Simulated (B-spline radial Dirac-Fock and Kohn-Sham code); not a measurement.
Characteristic X-ray lines: Bk²⁶⁺

System: berkelium as Bk²⁶⁺, configuration [Xe] 4f14 5d3.

Model: relaxed Dirac-Fock hole states (ΔSCF) with Breit and QED corrections and a finite nucleus. Program: a B-spline atomic structure program. A line energy is the difference of two single-hole energies; the list is a selection of electric-dipole transitions between resolved j subshells. Correlation and solid-state effects are left out.

```csv
line,energy (eV),wavelength (Å)
Kβ2',130329.9,0.095131
Kβ2'',130012.1,0.095364
Kβ1,126576.5,0.097952
Kβ3,125411.7,0.098862
Kα1,112116.1,0.11059
Kα2,107179.4,0.11568
Lγ4,25119.4,0.49358
Lγ3,24045.7,0.51562
Lγ2,23727.9,0.52252
Lγ1,23445.8,0.52881
Lγ5,22645.8,0.54749
Lβ3,20292.4,0.61099
Lβ1,20024.9,0.61915
Lβ4,19127.6,0.64820
Lβ7,19111.1,0.64875
Lβ2,18566.9,0.66777
Lβ15,18509.2,0.66985
Lη,17826.8,0.69549
Lβ6,17709.2,0.70011
Lα1,15314.5,0.80959
Lα2,15088.2,0.82173
Lℓ,12890.1,0.96185
Mγ,4106.5,3.0192
Mβ,3866.4,3.2067
Mα1,3655.6,3.3916
Mα2,3640.2,3.4060
Mζ1,2899.3,4.2764
Mζ2,2807.7,4.4159
```

Values without a named source are computed, but for edge energies of neutral atoms, which are taken from tables.
